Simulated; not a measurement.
Ionisation ladder of tin, from Sn44+ to Sn49+. Each ion is in the ground configuration listed by NIST, and IE = E(next ion) - E(this ion), with E = 0 for the bare nucleus. All-electron calculation, Dirac Kohn-Sham, exchange-only PBE, spin-unpolarised, spherical densities, finite nucleus; open shells fill j = l - 1/2 first; Fermi nuclear charge, rms radius 4.6519 fm. Program: a radial shooting solver on a logarithmic mesh with Libxc functionals.

species  configuration  E (hartree)  IE, Delta-SCF (eV)  IE, NIST (eV)       kind  error (eV)
Sn44+     [He] 2s2 2p2  -3723.81096              7559.7           7531  semi-emp.       +28.7
Sn45+     [He] 2s2 2p1  -3445.99810              7791.4           7790     theory        +1.4
Sn46+         [He] 2s2  -3159.66891              8124.3           8103  semi-emp.       +21.3
Sn47+         [He] 2s1  -2861.10646              8307.7         8307.0     theory        +0.8
Sn48+             [He]  -2555.80266               34402        34257.1     theory      +144.6
Sn49+              1s1  -1291.56323               35145        35192.5     theory       -47.3

Reference values: NIST Atomic Spectra Database (exp. = measured, semi-emp. = semi-empirical, theory = theoretical value adopted there). The ionisation energy per charge of the ion left behind rises most, in proportion, at Sn48+ ([He]), from 173.08 to 702.08 eV. Spin polarisation and multiplet splitting are left out, so open shells lie too high by an amount that depends on their filling.

Beside tabulated values, note that spin-unpolarised runs miss the spin-polarisation part of the exchange energy of open shells.

Run times: 6 timed runs behind this needed 0.02 to 0.03 s of wall time each (median 0.02 s), on one thread (processor not recorded).
